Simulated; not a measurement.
Q: Bk72+, 25 electrons, occupied as [Ar] 3d7. Method: non-relativistic Kohn-Sham, PBE, spin-polarised, spherical densities, point nucleus; open shells are filled with parallel spins first (spin-orbit coupling, left out, can overturn this in heavy ions); relativity is left out, which matters for an element this heavy; computed with a radial shooting solver on a logarithmic mesh with Libxc functionals. Some entries of the table are withheld. Estimate them.

| orbital | occ. | eigenvalue (eV) | <r> (bohr) | r(max) (bohr) |
|---|---|---|---|---|
| 1s up | 1 | -117376.1 | 0.01558 | 0.01035 |
| 1s down | 1 | -117375.8 | 0.01558 | 0.01035 |
| 2s up | 1 | -24771.09 | 0.06479 | 0.05579 |
| 2s down | 1 | -24749.01 | 0.06476 | 0.05577 |
| 2p up | 3 | -24202.20 | (1) | 0.04314 |
| 2p down | 3 | -24186.26 | (2) | 0.04312 |
| 3s up | 1 | -9688.903 | 0.1552 | 0.1472 |
| 3s down | 1 | -9671.262 | 0.1553 | 0.1472 |
| 3p up | 3 | -9435.437 | (3) | (4) |
| 3p down | 3 | -9415.855 | (5) | (6) |
| 3d up | 5 | -8993.131 | 0.1258 | 0.1061 |
| 3d down | 2 | -8966.664 | 0.1260 | 0.1062 |

A: 
(1) 2p up <r> (bohr): 0.05459
(2) 2p down <r> (bohr): 0.05456
(3) 3p up <r> (bohr): 0.1463
(4) 3p up r(max) (bohr): 0.1374
(5) 3p down <r> (bohr): 0.1465
(6) 3p down r(max) (bohr): 0.1375

The calculation behind this took 0.1 s on one thread (processor not recorded).
